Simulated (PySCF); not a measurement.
A species of formula C5H6F2 has this rotational fingerprint, computed with PBE0-D3(BJ)/def2-SVP geometry optimisation, gas phase (PySCF):

* Rotational constants: A = 3841, B = 2320, C = 1556 MHz
* Dipole components: |μa| = 1.37 D, |μb| = 0.99 D, |μc| = 0.90 D
* Inertial defect: -24.51 u·Å²
* κ: -0.33

**Question.** Which candidate fits, each taken in the one conformer that was computed?
A. `[CH2:1]=[CH:2][C:3](=[CH2:4])[CH:5]([F:6])[F:7]` with C1–C2–C3–C4 -175°, C2–C3–C5–F6 179°
B. `[CH2:1]=[C:2]([F:3])/[C:4]([F:5])=[CH:6]\[CH3:7]` with C1–C2–C4–F5 0°
C. `[CH2:1]=[C:2]=[CH:3][C:4]([CH3:5])([F:6])[F:7]` with C2–C3–C4–C5 115°
D. `[CH2:1]=[C:2]([F:3])[CH2:4][C:5](=[CH2:6])[F:7]` with C1–C2–C4–C5 121°, C2–C4–C5–C6 121°
E. `[F:1][CH:2]([F:3])[C@H:4]1[CH:5]=[CH:6][CH2:7]1` with F1–C2–C4–C5 -172°
F. `[CH2:1]=[CH:2]/[CH:3]=[CH:4]/[CH:5]([F:6])[F:7]` with C1–C2–C3–C4 180°, C3–C4–C5–F6 -127°

**Answer.** A. It is C=CC(=C)C(F)F, an asymmetric top, point group C1. The candidates at the same level (rigid rotor, commonest isotopes):

| SMILES | A (MHz) | B (MHz) | C (MHz) | μa (D) | μb (D) | μc (D) | Δ (u·Å²) | point group | rotor |
| --- | --- | --- | --- | --- | --- | --- | --- | --- | --- |
| C=CC(=C)C(F)F | 3841 | 2320 | 1556 | 1.37 | 0.99 | 0.90 | -24.51 | C1 | asymmetric top |
| C=C/C=C/C(F)F | 7586 | 1149 | 1040 | 1.65 | 0.56 | 1.27 | -20.17 | C1 | near-prolate asymmetric top |
| C=C(F)/C(F)=C\C | 3539 | 2416 | 1449 | 0.67 | 0.18 | 0.00 | -3.14 | Cs | asymmetric top |
| FC(F)[C@H]1C=CC1 | 5388 | 1981 | 1551 | 2.12 | 0.19 | 0.45 | -23.00 | C1 | asymmetric top |
| C=C(F)CC(=C)F | 4698 | 1767 | 1568 | 0.00 | 0.00 | 1.79 | -71.29 | C2 | asymmetric top |
| C=C=CC(C)(F)F | 4978 | 1634 | 1629 | 0.84 | 0.03 | 1.95 | -100.55 | C1 | – |

`FC(F)[C@H]1C=CC1` has A 40 % too high; `C=C/C=C/C(F)F` has A 98 % too high; `C=C(F)/C(F)=C\C` has A 8 % too low; `C=C(F)CC(=C)F` has B 24 % too low; `C=C=CC(C)(F)F` has A 30 % too high. No structure here is proved a minimum.

Run times: 6 timed runs behind this (PBE0-D3(BJ)/def2-SVP geometry optimisation; inputs of 13 atoms) took 39 s to 1.8 min of wall time each (median 57 s), on one thread of Arm Neoverse N1 or Arm Neoverse V2 (where recorded). Some hosts were shared with other jobs.
